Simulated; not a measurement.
Reactions of C2H7FSeSi, SMILES `C[Si](C)(F)[SeH]`.

Isolated molecules relaxed with PBE0-D4/def2-TZVP; ΔE leaves out vibrations. CCSD(T)/CBS is the MP2 limit (def2-TZVPP, def2-QZVPP) plus CCSD(T) − MP2 in def2-TZVPP, frozen cores. This one scheme is used for every species. Functionals use def2-TZVPP. B3LYP here is the variant with VWN-RPA as its local correlation; programs differ in this. def2 core potentials past Kr. For I, Se outer-core shells are correlated without core-valence functions, which leaves a few kJ/mol of doubt a bond. Scalar relativity is left out up to krypton. Each species was taken in one conformer, which may not be the lowest.

```tsv
reaction	HF/CBS(def2) (kJ/mol)	CCSD/CBS(def2) (kJ/mol)	B3LYP-D4 (kJ/mol)	B2PLYP (kJ/mol)
`C[Si](C)(F)[SeH]` + `CBOC` → `CBOCC` + `C[SiH](F)[SeH]`	29	35	37	34
`C[Si](C)(F)[SeH]` + HI → `C[Si](C)(F)I` + H₂Se	-33	-31	-29	-30
`C[Si](C)(F)[SeH]` + `NC1(F)C=N1` → `C[Si](C)(N)F` + `FC1([SeH])C=N1`	12	8	5	4
`C[Si](C)(F)[SeH]` + `C[CH2][AlH][I]` → `C[CH2][AlH][SeH]` + `C[Si](C)(F)I`	8	4	2	3
`C[Si](C)(F)[SeH]` + `CC(Cl)CF` → `C[Si](F)(Cl)[SeH]` + `CC(C)CF`	-116	-114	-111	-112
`C[Si](C)(F)[SeH]` + `N[SiH](O)F` → `C[SiH](F)[SeH]` + `CO[SiH](N)F`	87	106	99	101
`C[Si](C)(F)[SeH]` + `CO[CH2][AlH2]` → `C[Si](C)(F)[AlH2]` + `COC[SeH]`	110	106	99	102
`C[Si](C)(F)[SeH]` + CH₃OH → `CO[Si](C)(F)[SeH]` + CH₄	-123	-113	-117	-116
`C[Si](C)(F)[SeH]` + `O=CBF` → `C[Si](C)(F)BF` + `O=C[SeH]`	110	103	84	88
`C[Si](C)(F)[SeH]` → `C[Si]F` + `C[SeH]`	303	320	311	307
```

Q: Give the CCSD(T)/CBS values in the same order. (Estimate.)

A: Computed: 36, -31, 7, 3, -113, 107, 103, -113, 99, 323 kJ/mol.

Largest T1 diagnostic: 0.015, for `O=CBF`.

Wall-clock times of runs on species here (2 to 14 atoms): PBE0-D4/def2-TZVPP single point (28 runs), 0.25 to 8 s each on 2 to 4 threads, plus one NVIDIA H100 GPU for 3 of the runs; PBE0-D4/def2-TZVP vibrational analysis (23 runs), 1.7 s to 5.4 min each on 2 to 4 threads, plus one NVIDIA H100 GPU for one of the runs. They ran on various AMD EPYC, Arm Neoverse and Intel Xeon processors (where recorded). Some hosts and some GPUs were shared, so the times are rough. The program was a development build.
